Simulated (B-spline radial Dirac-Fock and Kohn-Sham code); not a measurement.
## Binding energies of Sg in different valence configurations

These are calculated numbers from a radial finite-basis atomic code; the model is multi-electron Dirac-Fock with separately optimised hole states, Breit and Lamb-shift corrections added in first order. No correlation.

Reference: the tabulated ground configuration [Rn] 5f14 6d4 7s2, with 3s 8734.1 eV, 3p3/2 6365.7 eV, 4p1/2 2225.5 eV, 4d5/2 1254.6 eV, 5d3/2 224.0 eV, 6p1/2 66.79 eV, Kα1 140818.9 eV, Kβ1 158376.2 eV, Lα1 18623.2 eV, Lβ2 22668.5 eV.

Shifts from the reference in eV.

```csv
configuration,average energy,3s,3p3/2,4p1/2,4d5/2,5d3/2,6p1/2,Kα1,Kβ1,Lα1,Lβ2
[Rn] 5f14 6d4 7s1 7p1,+4.35,+1.85,+1.88,+1.88,+1.88,+1.88,+1.89,0.00,0.00,0.00,-0.01
[Rn] 5f14 6d3 7s2 7p1,+2.04,+3.73,+3.72,+3.71,+3.69,+3.69,+3.41,-0.11,-0.09,+0.03,+0.05
[Rn] 5f14 6d5 7s1,+2.91,-1.74,-1.71,-1.69,-1.68,-1.70,-1.44,+0.10,+0.08,-0.02,-0.05
[Rn] 5f14 6d6,+6.65,-3.20,-3.15,-3.13,-3.11,-3.15,-2.67,+0.23,+0.19,-0.04,-0.09
```
